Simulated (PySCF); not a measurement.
C$_{4}$H$_{7}$ (SMILES [CH]1CCC1), doublet, at a GFN2-xTB geometry.

Here is a job for PySCF.
```python
from pyscf import gto, scf, dft
import numpy

mol = gto.Mole()
mol.atom = '''
    C     0.00788728    1.06774097    0.04664582
    C    -0.00763800   -1.03399532   -0.04517160
    C    -1.08467578    0.06806734    0.00750974
    C     1.08556611    0.05246214   -0.00224423
    H     0.01578849    2.13736921    0.09337410
    H    -0.01599358   -1.62576582   -0.95751018
    H    -0.00859656   -1.70312770    0.81208260
    H    -1.73307724    0.04050504    0.89034144
    H    -1.74043106    0.11741518   -0.86891810
    H     1.74141305    0.01552159    0.87472563
    H     1.73405923    0.09243173   -0.88453390
'''
mol.basis = '6-311++g**'
mol.spin = 1
mol.verbose = 4
mol.build()
print('smallest overlap eigenvalue', numpy.linalg.eigvalsh(mol.intor('int1e_ovlp'))[0])

mf = dft.UKS(mol)
mf.xc = 'blyp'
mf = mf.density_fit(auxbasis='def2-universal-jkfit')
mf.kernel()
mf.analyze()
```

Question: Give the nuclear repulsion energy at the level DF-BLYP/6-311++G** (PySCF).

Answer: 120.1116 Eh

Question: Predict the <S^2> from DF-BLYP/6-311++G**.

Answer: 0.753

Question: Give the HOMO energy at the level DF-BLYP/6-311++G**.

Answer: -3.90 eV

Question: What is the computed dipole moment (DF-BLYP/6-311++G**)?

Answer: 0.24 D

Question: What is the computed total energy (DF-BLYP/6-311++G**)?

Answer: -156.4900 Eh

Question: What number of basis functions does DF-BLYP/6-311++G** give?

Answer: 137

These values belong to the state on which the SCF converged, which isn't shown to be the lowest.
